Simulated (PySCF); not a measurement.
Caution: the highest occupied level lies above zero, a sign of self-interaction error and of too few diffuse functions.

```xyz
3

B     -0.0012     0.3474     0.0000
H     -1.0905    -0.1775     0.0000
H      1.0917    -0.1700     0.0000
```

Charge -1, multiplicity 3.

Give the Mulliken and meta-Löwdin atomic charges from PySCF with PBE0-D3(BJ)/def2-TZVPD.


```json
[
 {"atom": "B1", "Mulliken (e)": "-1.03", "meta-Löwdin (e)": "-0.91"},
 {"atom": "H2", "Mulliken (e)": "0.01", "meta-Löwdin (e)": "-0.05"},
 {"atom": "H3", "Mulliken (e)": "0.01", "meta-Löwdin (e)": "-0.05"}
]
```
